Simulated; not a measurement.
The aim was a calculation of C4H7O, doublet, at a GFN2-xTB geometry with CCSD/STO-3G on an unrestricted Hartree-Fock reference.

Input for the program:
Input:
```yaml
crystal:
  periodic: [false, false, false]
  atoms:
    - {symbol: C, position_ang: [-1.98606156, 0.38777513, -0.02319402]}
    - {symbol: C, position_ang: [-0.63409118, 0.43769205, 0.54985105]}
    - {symbol: C, position_ang: [0.48260492, -0.15837745, -0.10825148]}
    - {symbol: C, position_ang: [1.81371040, -0.02607270, 0.60358398]}
    - {symbol: O, position_ang: [0.37954257, -0.74434792, -1.18547737]}
    - {symbol: H, position_ang: [-1.96593829, -0.14902495, -0.96898695]}
    - {symbol: H, position_ang: [-2.37617628, 1.39690193, -0.18006052]}
    - {symbol: H, position_ang: [-2.67898810, -0.10345583, 0.66504900]}
    - {symbol: H, position_ang: [-0.48396581, 0.93925237, 1.49408330]}
    - {symbol: H, position_ang: [1.75744172, -0.48877297, 1.58687357]}
    - {symbol: H, position_ang: [2.59133250, -0.51130391, 0.02076336]}
    - {symbol: H, position_ang: [2.06297815, 1.02508457, 0.73416001]}
basis:
  gaussian:
    orbitals: STO-3G
correlation: {method: ccsd}
```

It wrote (shortened):

```
Functional definition: HF
454 factors; integrals over basis functions are off by at most 3.9e-5 eV
mean field evaluation 1: about -6184.7011 eV, gradient 3.4e1 eV
mean field evaluation 2: about -6184.9461 eV, gradient 3.4e1 eV
mean field evaluation 4: about -6189.7196 eV, gradient 3.4e0 eV
mean field evaluation 8: about -6189.9072 eV, gradient 4.2e-2 eV
mean field evaluation 16: about -6189.4714 eV, gradient 3.4e0 eV
mean field evaluation 32: about -6189.8827 eV, gradient 1.3e0 eV
mean field evaluation 64: about -6183.3140 eV, gradient 1.4e1 eV
mean field -6189.90340405 eV, -227.4747544317 hartree, gradient 2.8e-6 eV, S^2 0.750000; 2 other end points of the search recorded, 0 dependent functions left out
mean field evaluation 96: about -6190.0151 eV, gradient 3.9e0 eV
determinant -6189.90340405 eV, -227.4747544317 hartree, with singles and doubles -6198.78609751 eV, -227.8011873955 hartree
determinant -6188.92232913 eV, -227.4387005933 hartree, with singles and doubles -6197.46426935 eV, -227.7526111066 hartree
5 core orbitals not correlated
reference -6189.90340405 eV, -227.4747544317 hartree; 15, 14 occupied and 12, 13 virtual orbitals, 454 factors
second order -6.85358179 eV of doubles, -0.09954106 eV of singles
cycle   1  -8.88286816 eV  change   -1.7e-4 eV  update   2.9e-3
cycle   2  -8.88269734 eV  change    1.7e-4 eV  update   2.1e-3
cycle   3  -8.88297333 eV  change   -2.8e-4 eV  update   1.4e-3
cycle   4  -8.88411509 eV  change   -1.1e-3 eV  update   6.5e-4
cycle   5  -8.88539599 eV  change   -1.3e-3 eV  update   2.1e-4
cycle   6  -8.88617548 eV  change   -7.8e-4 eV  update   7.9e-5
cycle   7  -8.88616585 eV  change    9.6e-6 eV  update   2.3e-5
cycle   8  -8.88612357 eV  change    4.2e-5 eV  update   1.0e-5
cycle   9  -8.88611349 eV  change    1.0e-5 eV  update   3.3e-6
Total energy: -6198.78951754 eV, -227.8013130791 hartree
```

### Question
What went wrong, and how is it mended?

### Answer
The magnetization block was left out for an open shell. The run ends without an error, but with the result of another method (restricted open-shell): -227.80131 Eh against -227.80215 Eh for the intended input (0.524 kcal/mol). The restricted open-shell reference is valid, but not the one intended. Signs: the reference's <S^2> is 0.75 in place of the spin-contaminated unrestricted 1.05. Mend: spin_polarized with the unpaired electrons.
```diff
     orbitals: STO-3G
+magnetization: {spin_polarized: true, initial_magnetization: 1}
 correlation: {method: ccsd}
```
